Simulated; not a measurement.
Values are calculated unless marked as measured or tabulated.
Po72+, configuration [Ne] 3s2.

Code: a radial shooting solver on a logarithmic mesh with Libxc functionals. Model: Dirac Kohn-Sham, BLYP, spin-unpolarised, spherical densities, finite nucleus; Fermi nuclear charge, rms radius 5.5628 fm.

Energy parts (hartree):
part                       energy
total                 -15438.3771
kinetic                18948.8445
electron-nucleus      -35337.5172
Hartree                 1125.5052
exchange-correlation    -175.2096

Orbitals (lengths in bohr, moments of r in powers of bohr; r(max) is where P^2 peaks):
orbital  occ.  eigenvalue (hartree)      <r>      <r^2>    r(max)
1s1/2       2             -3668.570  0.01553  0.0003352  0.009476
2s1/2       2             -852.3604  0.06382   0.004878   0.05510
2p1/2       2             -832.4174  0.05213   0.003404   0.04006
2p3/2       4             -739.3627  0.06096   0.004508   0.04785
3s1/2       2             -349.6803   0.1546    0.02743    0.1480
3p1/2       0             -342.6224   0.1443    0.02428    0.1366
3p3/2       0             -317.0959   0.1573    0.02866    0.1501
4s1/2       0             -188.6744   0.2903    0.09525    0.2933

The highest occupied level is 3s1/2 at -9515.3 eV. For comparison, the ionisation energy in NIST's Atomic Spectra Database is 9550 eV (theoretical). In exact Kohn-Sham theory the highest level is minus the ionisation energy; the functional's error, spin-orbit coupling or QED terms that a run lacks, the filling of open shells and the uncertainty of a tabulated value can all part the two. The density falls to 0.001 e/bohr^3 at r = 0.45 bohr.

Timing: the run behind this needed 0.05 s (wall time) on one thread (processor not recorded).
